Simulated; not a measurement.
Basis-set series for CH$_{3}$Cl$_{2}$InS, SMILES `C[S][In]([Cl])[Cl]`. The species carries charge 0 and has multiplicity 1. In: def2 effective core potential. All single points use the PBE0-D4/def2-TZVP geometry. It is one conformer, not always the lowest.

| atom | x (Å) | y (Å) | z (Å) |
| --- | --- | --- | --- |
| C1 | -1.006 | -0.599 | -0.961 |
| S2 | 0.808 | -0.475 | -1.079 |
| In3 | 1.307 | 0.618 | 0.939 |
| Cl4 | -0.430 | 1.181 | 2.367 |
| Cl5 | 3.431 | 1.191 | 1.629 |
| H6 | -1.473 | 0.382 | -0.913 |
| H7 | -1.324 | -1.100 | -1.876 |
| H8 | -1.312 | -1.198 | -0.105 |

| functional | basis | functions | energy (Eh) | HOMO (eV) | LUMO (eV) |
| --- | --- | --- | --- | --- | --- |
| PBE0-D4 | def2-SVP | 109 | -1547.84169 | -7.54 | -2.16 |
| PBE0-D4 | def2-TZVPP | 249 | -1548.35270 | -7.64 | -2.28 |
| ωB97M-V | def2-SVP | 109 | -1548.18508 | -9.67 | -0.14 |
| ωB97M-V | def2-TZVPP | 249 | -1548.69431 | -9.81 | -0.37 |

(1) Give the rows for def2-QZVPP. (Estimate.)

Results:

(1) Computed: 
```
functional       basis  functions  energy (Eh)  HOMO (eV)  LUMO (eV)
   PBE0-D4  def2-QZVPP        439  -1548.39544      -7.66      -2.33
   ωB97M-V  def2-QZVPP        439  -1548.73525      -9.84      -0.51
```

Wall-clock times of runs on this molecule (8 atoms): PBE0-D4/def2-SVP single point, 1.4 s; PBE0-D4/def2-QZVPP single point, 11 s; wB97M-V/def2-TZVPP single point, 15 s; PBE0-D4/def2-TZVP vibrational analysis, 2.8 min. They ran on 4 threads of Arm Neoverse V2. The hosts were shared, so the times are rough. The program was a development build.
